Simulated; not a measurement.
Input (RI-MP2/def2-QZVPP):
A basis named .json is the Basis Set Exchange file of that set.

Input:
```yaml
crystal:
  periodic: [false, false, false]
  atoms:
    - {symbol: Sn, position_ang: [-0.00320074, 0.00045965, -0.03349655]}
    - {symbol: H, position_ang: [0.08911333, -1.51299313, 0.81594046]}
    - {symbol: H, position_ang: [0.07092378, 1.49001039, 0.85888713]}
basis:
  gaussian:
    orbitals: def2-QZVPP.json
    fitting: {mean_field: def2-universal-jkfit, correlation: def2-QZVPP-RIFIT.json}
total_charge: 1
magnetization: {spin_polarized: true, initial_magnetization: 1}
correlation: {method: mp2, electrons: outside_noble_gas}
```

Output:

```
Functional definition: HF
integrals: 0.06 GiB planned
254 factors; integrals over basis functions are off by at most 3.0e0 eV
388 factors; integrals over basis functions are off by at most 7.7e-1 eV
mean field: 0.24 GiB planned
mean field evaluation 1: about -5828.0158 eV, gradient 8.3e0 eV
mean field evaluation 2: about -5828.5250 eV, gradient 3.8e0 eV
mean field evaluation 4: about -5828.6250 eV, gradient 3.5e-1 eV
mean field evaluation 8: about -5828.6276 eV, gradient 1.4e-6 eV
mean field -5828.62758381 eV, -214.1981129195 hartree, gradient 1.4e-6 eV, S^2 0.765109; 0 other end points of the search recorded, 0 dependent functions left out
9 core orbitals not correlated
reference -5828.62758381 eV, -214.1981129195 hartree; 3, 2 occupied and 130, 131 virtual orbitals, 388 factors
second order -1.95589632 eV of doubles, -0.00000000 eV of singles
Total energy: -5830.58348013 eV, -214.2699907835 hartree
```
